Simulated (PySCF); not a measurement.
Isomers of C4H13ClOSi2.

All values: PBE0/pcSseg-1 (PySCF) at GFN2-xTB geometries, gas phase, one conformer each.

Question: Rank by the lowest Hirshfeld charge on any atom, highest value first.
A. `[CH3:1][O:2][CH2:3][Si@H:4]([CH3:5])[SiH2:6][CH2:7][Cl:8]` with C1–O2–C3–Si4 -176°, O2–C3–Si4–C5 146°, C3–Si4–Si6–C7 -175°, Si4–Si6–C7–Cl8 -53°
B. `[CH3:1][C@H:2]([CH2:3][SiH3:4])[CH2:5][O:6][SiH2:7][Cl:8]` with C1–C2–C3–Si4 180°, C1–C2–C5–O6 -170°, C2–C5–O6–Si7 160°, C5–O6–Si7–Cl8 -177°
C. `[CH3:1][O:2][Si@H:3]([CH2:4][Cl:5])[CH2:6][CH2:7][SiH3:8]` with C1–O2–Si3–C4 177°, O2–Si3–C4–Cl5 -81°, O2–Si3–C6–C7 169°, Si3–C6–C7–Si8 -179°

Answer: B (-0.192 e), A (-0.214 e), C (-0.226 e).

Question: Rank by LUMO energy, lowest first.
A. `[CH3:1][CH:2]([CH3:3])[SiH2:4][O:5][CH2:6][SiH2:7][Cl:8]` with C1–C2–Si4–O5 62°, C2–Si4–O5–C6 180°, Si4–O5–C6–Si7 180°, O5–C6–Si7–Cl8 180°
B. `[CH3:1][O:2][SiH2:3][SiH2:4][C@H:5]([CH3:6])[CH2:7][Cl:8]` with C1–O2–Si3–Si4 -179°, O2–Si3–Si4–C5 -168°, Si3–Si4–C5–C6 -55°, Si4–C5–C7–Cl8 -173°
C. `[CH3:1][CH2:2][Si@@:3]([Cl:4])([O:5][CH3:6])[SiH2:7][CH3:8]` with C1–C2–Si3–Cl4 71°, C2–Si3–O5–C6 71°, C2–Si3–Si7–C8 92°
D. `[CH3:1][CH2:2][O:3][Si@:4]([CH3:5])([SiH3:6])[CH2:7][Cl:8]` with C1–C2–O3–Si4 168°, C2–O3–Si4–C5 -56°, O3–Si4–C7–Cl8 -66°
E. `[CH3:1][O:2][Si@H:3]([CH2:4][Cl:5])[CH2:6][CH2:7][SiH3:8]` with C1–O2–Si3–C4 177°, O2–Si3–C4–Cl5 -81°, O2–Si3–C6–C7 169°, Si3–C6–C7–Si8 -179°
F. `[CH3:1][C@H:2]([CH2:3][SiH3:4])[CH2:5][O:6][SiH2:7][Cl:8]` with C1–C2–C3–Si4 180°, C1–C2–C5–O6 -170°, C2–C5–O6–Si7 160°, C5–O6–Si7–Cl8 -177°

Answer: B (-0.57 eV), C (-0.39 eV), D (-0.22 eV), A (0.09 eV), F (0.26 eV), E (0.55 eV).

Question: Rank by HOMO–LUMO gap, lowest first.
A. `[CH3:1][CH2:2][O:3][Si@:4]([CH3:5])([SiH3:6])[CH2:7][Cl:8]` with C1–C2–O3–Si4 168°, C2–O3–Si4–C5 -56°, O3–Si4–C7–Cl8 -66°
B. `[CH3:1][SiH2:2][C:3]([CH3:4])([CH3:5])[O:6][SiH2:7][Cl:8]` with C1–Si2–C3–C4 -57°, Si2–C3–O6–Si7 173°, C3–O6–Si7–Cl8 176°
C. `[CH3:1][O:2][Si@@:3]([SiH3:4])([Cl:5])[CH:6]([CH3:7])[CH3:8]` with C1–O2–Si3–Si4 -59°, O2–Si3–C6–C7 -173°
D. `[CH3:1][CH2:2][Si@@:3]([Cl:4])([O:5][CH3:6])[SiH2:7][CH3:8]` with C1–C2–Si3–Cl4 71°, C2–Si3–O5–C6 71°, C2–Si3–Si7–C8 92°
E. `[CH3:1][CH2:2][C@@H:3]([SiH2:4][Cl:5])[SiH2:6][O:7][CH3:8]` with C1–C2–C3–Si4 62°, C2–C3–Si4–Cl5 52°, C2–C3–Si6–O7 57°, C3–Si6–O7–C8 -179°
F. `[CH3:1][C@H:2]([CH2:3][SiH3:4])[CH2:5][O:6][SiH2:7][Cl:8]` with C1–C2–C3–Si4 180°, C1–C2–C5–O6 -170°, C2–C5–O6–Si7 160°, C5–O6–Si7–Cl8 -177°

Answer: D (7.06 eV), A (7.36 eV), C (7.51 eV), B (8.23 eV), E (8.35 eV), F (8.54 eV).

All values together:

```tsv
SMILES	μ (D)	HOMO (eV)	LUMO (eV)	lowest IAO charge (e)	highest IAO charge (e)	lowest Hirshfeld charge (e)	highest Hirshfeld charge (e)
CC(C)[SiH2]OC[SiH2]Cl	1.37	-8.12	0.09	-0.646 (O)	+0.996 (Si)	-0.214 (O)	+0.393 (Si)
CCO[SiH2][Si@H](Cl)CC	2.77	-7.86	-0.47	-0.653 (O)	+0.722 (Si)	-0.222 (O)	+0.302 (Si)
CCO[Si@H](CCl)[SiH2]C	1.27	-7.52	-0.28	-0.696 (C)	+0.870 (Si)	-0.220 (O)	+0.326 (Si)
C[SiH2]C(C)(C)O[SiH2]Cl	2.61	-7.79	0.44	-0.714 (C)	+1.028 (Si)	-0.213 (O)	+0.388 (Si)
C[C@H](C[SiH3])CO[SiH2]Cl	3.11	-8.29	0.26	-0.642 (O)	+1.041 (Si)	-0.192 (O)	+0.402 (Si)
CCO[Si@](C)([SiH3])CCl	0.50	-7.58	-0.22	-0.733 (C)	+1.015 (Si)	-0.223 (O)	+0.363 (Si)
CC[C@@H]([SiH2]Cl)[SiH2]OC	2.14	-8.02	0.33	-0.666 (C)	+0.996 (Si)	-0.221 (O)	+0.381 (Si)
COC[Si@H](C)[SiH2]CCl	2.66	-7.63	0.14	-0.701 (C)	+0.633 (Si)	-0.214 (C)	+0.282 (Si)
CO[Si@@]([SiH3])(Cl)C(C)C	1.35	-7.69	-0.18	-0.628 (O)	+0.996 (Si)	-0.220 (O)	+0.352 (Si)
CO[Si@H](CCl)CC[SiH3]	2.47	-7.64	0.55	-0.634 (O)	+1.147 (Si)	-0.226 (O)	+0.412 (Si)
CC[Si@@](Cl)(OC)[SiH2]C	2.46	-7.45	-0.39	-0.696 (C)	+1.008 (Si)	-0.233 (O)	+0.350 (Si)
CO[SiH2][SiH2][C@H](C)CCl	3.05	-7.94	-0.57	-0.642 (O)	+0.725 (Si)	-0.229 (O)	+0.311 (Si)
```

Conformers: `[CH3:1][CH:2]([CH3:3])[SiH2:4][O:5][CH2:6][SiH2:7][Cl:8]` with C1–C2–Si4–O5 62°, C2–Si4–O5–C6 180°, Si4–O5–C6–Si7 180°, O5–C6–Si7–Cl8 180°; `[CH3:1][CH2:2][O:3][SiH2:4][Si@H:5]([Cl:6])[CH2:7][CH3:8]` with C1–C2–O3–Si4 179°, C2–O3–Si4–Si5 178°, O3–Si4–Si5–Cl6 -176°, Si4–Si5–C7–C8 170°; `[CH3:1][CH2:2][O:3][Si@H:4]([CH2:5][Cl:6])[SiH2:7][CH3:8]` with C1–C2–O3–Si4 162°, C2–O3–Si4–C5 -56°, O3–Si4–C5–Cl6 69°, O3–Si4–Si7–C8 -53°; `[CH3:1][SiH2:2][C:3]([CH3:4])([CH3:5])[O:6][SiH2:7][Cl:8]` with C1–Si2–C3–C4 -57°, Si2–C3–O6–Si7 173°, C3–O6–Si7–Cl8 176°; `[CH3:1][C@H:2]([CH2:3][SiH3:4])[CH2:5][O:6][SiH2:7][Cl:8]` with C1–C2–C3–Si4 180°, C1–C2–C5–O6 -170°, C2–C5–O6–Si7 160°, C5–O6–Si7–Cl8 -177°; `[CH3:1][CH2:2][O:3][Si@:4]([CH3:5])([SiH3:6])[CH2:7][Cl:8]` with C1–C2–O3–Si4 168°, C2–O3–Si4–C5 -56°, O3–Si4–C7–Cl8 -66°; `[CH3:1][CH2:2][C@@H:3]([SiH2:4][Cl:5])[SiH2:6][O:7][CH3:8]` with C1–C2–C3–Si4 62°, C2–C3–Si4–Cl5 52°, C2–C3–Si6–O7 57°, C3–Si6–O7–C8 -179°; `[CH3:1][O:2][CH2:3][Si@H:4]([CH3:5])[SiH2:6][CH2:7][Cl:8]` with C1–O2–C3–Si4 -176°, O2–C3–Si4–C5 146°, C3–Si4–Si6–C7 -175°, Si4–Si6–C7–Cl8 -53°; `[CH3:1][O:2][Si@@:3]([SiH3:4])([Cl:5])[CH:6]([CH3:7])[CH3:8]` with C1–O2–Si3–Si4 -59°, O2–Si3–C6–C7 -173°; `[CH3:1][O:2][Si@H:3]([CH2:4][Cl:5])[CH2:6][CH2:7][SiH3:8]` with C1–O2–Si3–C4 177°, O2–Si3–C4–Cl5 -81°, O2–Si3–C6–C7 169°, Si3–C6–C7–Si8 -179°; `[CH3:1][CH2:2][Si@@:3]([Cl:4])([O:5][CH3:6])[SiH2:7][CH3:8]` with C1–C2–Si3–Cl4 71°, C2–Si3–O5–C6 71°, C2–Si3–Si7–C8 92°; `[CH3:1][O:2][SiH2:3][SiH2:4][C@H:5]([CH3:6])[CH2:7][Cl:8]` with C1–O2–Si3–Si4 -179°, O2–Si3–Si4–C5 -168°, Si3–Si4–C5–C6 -55°, Si4–C5–C7–Cl8 -173°.

Timing: 12 timed runs behind this (PBE0/pcSseg-1 NMR shielding; inputs of 21 atoms) needed 67 s to 1.8 min of wall time each (median 81 s), on one thread of various AMD EPYC and Arm Neoverse processors. The hosts were shared with other jobs, which can slow a run.
